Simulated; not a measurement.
Cost and result up the ladder for MoCp2(NMe) (C11H13MoN) (26 atoms). The state is a singlet with charge 0. Geometry: PBE-D4/def2-SVP.

| atom | x (Å) | y (Å) | z (Å) |
| --- | --- | --- | --- |
| Mo1 | 0.1336 | -0.0051 | -0.0662 |
| C2 | -2.3506 | -0.2419 | 0.0416 |
| C3 | -1.8279 | -0.4167 | -1.2887 |
| C4 | -1.2751 | 0.8493 | -1.6796 |
| C5 | -1.3432 | 1.7533 | -0.5673 |
| C6 | -2.0567 | 1.0662 | 0.4773 |
| H7 | -2.8471 | -1.0195 | 0.6334 |
| H8 | -1.9641 | -1.2986 | -1.9245 |
| H9 | -0.8170 | 1.0702 | -2.6510 |
| H10 | -1.0421 | 2.8068 | -0.5575 |
| H11 | -2.2850 | 1.4808 | 1.4660 |
| C12 | -0.0230 | -0.0972 | 2.5050 |
| C13 | 1.2600 | 0.3049 | 1.9757 |
| C14 | 1.7867 | -0.8316 | 1.2726 |
| C15 | 0.7820 | -1.8574 | 1.2317 |
| C16 | -0.3103 | -1.3962 | 2.0578 |
| H17 | -0.6882 | 0.5396 | 3.1006 |
| H18 | 1.7965 | 1.2279 | 2.2236 |
| H19 | 2.7693 | -0.8835 | 0.7926 |
| H20 | 0.8917 | -2.8655 | 0.8161 |
| H21 | -1.2381 | -1.9502 | 2.2446 |
| N22 | 1.3413 | 0.1505 | -1.3126 |
| C23 | 2.1517 | 0.3576 | -2.4494 |
| H24 | 1.5715 | 0.8110 | -3.2924 |
| H25 | 3.0012 | 1.0449 | -2.2266 |
| H26 | 2.5831 | -0.5997 | -2.8229 |

The program on 6 threads of Arm Neoverse V2 on a shared host. Times are rough, and most runs start from the orbitals of an earlier one. No level here is sound enough to serve as a yardstick. Binding counts from free atoms at the same level (Mo septet, C triplet, H doublet, N quartet; other spins of the atoms weren't run), without zero-point energy or a counterpoise term.

In the def2 sets Mo takes a core potential; there is no spin–orbit coupling.

Run but left out: MP2/def2-SVP (restricted singlet, unstable towards broken spin symmetry).

```
                            level  functions  binding energy per atom (eV)                        remarks
                  PBE-D4/def2-SVP        264                          4.97  restricted SCF unstable in HF
r2SCAN-D4/def2-TZVP (with forces)        490                          4.74  restricted SCF unstable in HF
                 PBE-D4/def2-TZVP        490                          4.91  restricted SCF unstable in HF
             r2SCAN0-D4/def2-TZVP        490                          4.64  restricted SCF unstable in HF
                 PBE0-D4/def2-SVP        264                          4.84  restricted SCF unstable in HF
              revPBE-D4/def2-TZVP        490                          4.78  restricted SCF unstable in HF
                PBE0-D4/def2-TZVP        490                          4.78  restricted SCF unstable in HF
```

Problem. Estimate how long each takes.

Solution. PBE-D4/def2-SVP 4.8 s; PBE0-D4/def2-SVP 8.5 s; PBE-D4/def2-TZVP 11 s; revPBE-D4/def2-TZVP 11 s; PBE0-D4/def2-TZVP 22 s; r2SCAN-D4/def2-TZVP (with forces) 22 s; r2SCAN0-D4/def2-TZVP 31 s. On shared hardware such times vary by a factor of up to 3.
